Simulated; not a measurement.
Species: Fr4+. Configuration: [Hg] 6p3. Method: non-relativistic Kohn-Sham, PBE, spin-polarised, spherical densities, point nucleus; open shells are filled with parallel spins first (spin-orbit coupling, left out, can overturn this in heavy ions); relativity is left out, which matters for an element this heavy; computed with a radial shooting solver on a logarithmic mesh with Libxc functionals.

Unscreened Slater integrals over Kohn-Sham orbitals (hartree). They are taken over the spin-up orbitals.

integral      value
F0(6p,6p)   0.43584
F2(6p,6p)   0.24231
F0(6p,6s)   0.45633
G1(6p,6s)   0.31537
F0(6p,5d)   0.52873
F2(6p,5d)   0.17469
G1(6p,5d)  0.050991
G3(6p,5d)  0.049570
F0(6p,5p)   0.53859
F2(6p,5p)   0.15309
G0(6p,5p)  0.026910
G2(6p,5p)  0.037265
F0(6s,6s)   0.48139
F0(6s,5d)   0.57478
G2(6s,5d)  0.073079
F0(6s,5p)   0.58710
G1(6s,5p)  0.043455
F0(5d,5d)   0.88399
F2(5d,5d)   0.46942
F4(5d,5d)   0.31842
F0(5d,5p)   0.94213
F2(5d,5p)   0.49745
G1(5d,5p)   0.62822
G3(5d,5p)   0.39562
F0(5p,5p)    1.0156
F2(5p,5p)   0.55031

Derived for the open shells (J is the average intra-shell exchange parameter used in DFT+U). 6p: J = F2/5 = 0.04846 hartree.

Cost: the run behind this took 0.29 s on one thread (processor not recorded).
